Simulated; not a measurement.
The numbers below are computed, except where a source is named.
Au LV, 25 electrons, occupied as [Ar] 3d7 (the NIST ground configuration).

Level of theory: non-relativistic Kohn-Sham, PW91, spin-polarised, spherical densities, point nucleus; open shells are filled with parallel spins first (spin-orbit coupling, left out, can overturn this in heavy ions); relativity is left out, which matters for an element this heavy (a radial shooting solver on a logarithmic mesh with Libxc functionals).

Energy parts (eV):
total: -418412.36
kinetic: 418372.41
electron-nucleus: -895456.96
Hartree: 64636.71
exchange-correlation: -5964.52

Orbitals (lengths in bohr, moments of r in powers of bohr; <r^-3> diverges for s and p1/2):
1s up: occ. 1; eigenvalue (eV) -76395.56; <r^2> 0.0004906; <r> 0.01916; <r^4> 6.063e-07
1s down: occ. 1; eigenvalue (eV) -76395.30; <r^2> 0.0004906; <r> 0.01916; <r^4> 6.062e-07
2s up: occ. 1; eigenvalue (eV) -15439.35; <r^2> 0.007563; <r> 0.08037; <r^4> 0.00009543
2s down: occ. 1; eigenvalue (eV) -15422.60; <r^2> 0.007556; <r> 0.08033; <r^4> 0.00009527
2p up: occ. 3; eigenvalue (eV) -14989.05; <r^2> 0.005575; <r> 0.06790; <r^-3> 17570; <r^4> 0.00005962
2p down: occ. 3; eigenvalue (eV) -14976.87; <r^2> 0.005567; <r> 0.06786; <r^-3> 17600; <r^4> 0.00005946
3s up: occ. 1; eigenvalue (eV) -5806.639; <r^2> 0.04350; <r> 0.1957; <r^4> 0.002757
3s down: occ. 1; eigenvalue (eV) -5792.460; <r^2> 0.04360; <r> 0.1959; <r^4> 0.002770
3p up: occ. 3; eigenvalue (eV) -5610.370; <r^2> 0.03963; <r> 0.1855; <r^-3> 4200; <r^4> 0.002379
3p down: occ. 3; eigenvalue (eV) -5594.861; <r^2> 0.03974; <r> 0.1858; <r^-3> 4180; <r^4> 0.002393
3d up: occ. 5; eigenvalue (eV) -5265.729; <r^2> 0.02985; <r> 0.1607; <r^-3> 752.9; <r^4> 0.001489
3d down: occ. 2; eigenvalue (eV) -5245.338; <r^2> 0.02996; <r> 0.1610; <r^-3> 751.0; <r^4> 0.001502
4s up: occ. 0; eigenvalue (eV) -3013.474; <r^2> 0.1539; <r> 0.3703; <r^4> 0.03234
4s down: occ. 0; eigenvalue (eV) -3008.703; <r^2> 0.1542; <r> 0.3707; <r^4> 0.03248
4p up: occ. 0; eigenvalue (eV) -2926.426; <r^2> 0.1496; <r> 0.3638; <r^-3> 1532; <r^4> 0.03102
4p down: occ. 0; eigenvalue (eV) -2921.323; <r^2> 0.1500; <r> 0.3642; <r^-3> 1526; <r^4> 0.03118
4d up: occ. 0; eigenvalue (eV) -2781.199; <r^2> 0.1366; <r> 0.3458; <r^-3> 270.3; <r^4> 0.02678
4d down: occ. 0; eigenvalue (eV) -2775.283; <r^2> 0.1370; <r> 0.3464; <r^-3> 270.0; <r^4> 0.02697
4f up: occ. 0; eigenvalue (eV) -2623.269; <r^2> 0.1069; <r> 0.3092; <r^-3> 78.23; <r^4> 0.01711
4f down: occ. 0; eigenvalue (eV) -2615.900; <r^2> 0.1076; <r> 0.3101; <r^-3> 77.45; <r^4> 0.01731

The highest occupied level is 3d down at -5245.3 eV. The spin density at the nucleus is -9.23 e/bohr^3 (1s -2.00, 2s -24.93, 3s 17.69). For comparison, the ionisation energy in NIST's Atomic Spectra Database is 5307 eV (theoretical). In exact Kohn-Sham theory the highest level is minus the ionisation energy, but local and semilocal functionals leave it too shallow, through self-interaction and a potential that decays too fast; potentials with the right tail come closer. The electron density at the nucleus is 3.527e+05 e/bohr^3. Virial ratio -V/T = 2.00010. Summed over all electrons, <r^2> = 0.5839 bohr^2, which gives a Langevin (diamagnetic) susceptibility term of -0.462 x 10^-6 cm^3/mol. Spin moment in Bohr magnetons: 3.

Run time: the run behind this needed 0.09 s of wall time on one thread (processor not recorded).
